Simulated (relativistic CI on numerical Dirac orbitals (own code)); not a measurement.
**O⁺ to Lv⁺: a trend down a group**

Computed by Dirac-Coulomb-Breit CI, orbitals from a KLI potential per configuration, a model potential for QED, unscaled Slater integrals (own radial code, finite nucleus).

Each species is treated in one configuration, given outside its closed core. Radial values are for the open shell of highest l, unscaled and averaged over j; ζ includes the Breit term. Labels give the leading LS character, summed over repeated terms.

```csv
Ion,Configuration,Its lowest level,LS weight (%),g_J,g√(J(J+1)),ζ (cm⁻¹),⟨r⟩ (bohr),⟨r²⟩ (bohr²)
O⁺,2p³,⁴S°3/2,100,2.002,3.88,178.1,1.101,1.535
S⁺,3p³,⁴S°3/2,100,2.002,3.88,475,1.909,4.283
Se⁺,4p³,?,?,?,?,?,?,?
Te⁺,5p³,⁴S°3/2,96,1.972,3.82,4751,2.512,7.193
Po⁺,6p³,⁴S°3/2,60,1.664,3.22,15090,2.641,7.93
Lv⁺,7p³,J = 3/2 (mixed),45,1.396,2.70,43060,2.798,8.988
```

Problem. Fill in the row of Se⁺.

Solution. Its lowest level ⁴S°3/2; LS weight (%) 99; g_J 1.998; g√(J(J+1)) 3.87; ζ (cm⁻¹) 2191; ⟨r⟩ (bohr) 2.142; ⟨r²⟩ (bohr²) 5.304.

ζ grows 242-fold down the group, which carries the coupling from LS towards jj.

Run times: 6 timed runs behind this took 0.04 to 0.15 s of wall time each (median 0.07 s), on one thread (processor not recorded).
